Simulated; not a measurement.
Results of a calculation; reference values are marked as such.
Numerical settings for neutral roentgenium, [Rn] 5f14 6d10 7s1. Code: a radial shooting solver on a logarithmic mesh with Libxc functionals. Model: Dirac Kohn-Sham, PBE, spin-unpolarised, spherical densities, point nucleus. The defaults (mesh step 0.008 in ln r, mesh end at 40 bohr or more with all orbitals vanishing there, Anderson mixing 0.5 over 9 steps, residual threshold near 1e-9 with the energy settled to 1e-9 hartree or 1e-11 of itself, here a cap of 52 iterations) give E = -46346.539 hartree and 6d5/2 at -5.417 eV in 15 iterations. Run on one thread of a shared host, so times are rough (Arm Neoverse N1): 0.31 s of CPU time, 0.31 s wall, 15 iterations on 2728 mesh points. Changes against that run (0 stands for a change within the tolerance of the run):

| setting | iterations | converged | E (mhartree) | e(6d5/2) (meV) | CPU (s) |
|---|---|---|---|---|---|
| mesh step in ln r 0.12 | 4 | no | diverged | - | 0.02 |
| mesh step in ln r 0.2 | 4 | no | diverged | - | 0.02 |
| mesh step in ln r 0.012 | 15 | yes | 0 | 0 | 0.22 |
| mesh end (bohr) 12 | 15 | yes | +0.00406 | +0.548 | 0.29 |
| mesh end (bohr) 1 | 14 | level above zero | +5.08e+05 | +9.37e+05 | 0.2 |
| residual threshold 1e-05 | 11 | yes | 0 | -0.191 | 0.26 |
| residual threshold 0.01 | 10 | yes | 0 | -2.05 | 0.25 |
| mixing 0.2 | 19 | yes | 0 | 0 | 0.39 |
| linear mixing, mixing 1 | 52 | no | +1.14e+06 | +5.43e+03 | 3.7 |
| linear mixing, mixing 0.05 | 52 | no | +15.7 | -355 | 0.91 |
| mixing history 2 | 23 | yes | 0 | 0 | 0.41 |
| iteration cap 5 | 5 | no | +0.948 | -330 | 0.13 |

Settled on a wrong energy, with an occupied level pushed above zero by the early mesh end: mesh end (bohr) 1 (+508 hartree). Apart from these: no run marked as converged misses the energy by more than 1 mhartree. A mesh that ends early acts as a hard wall.
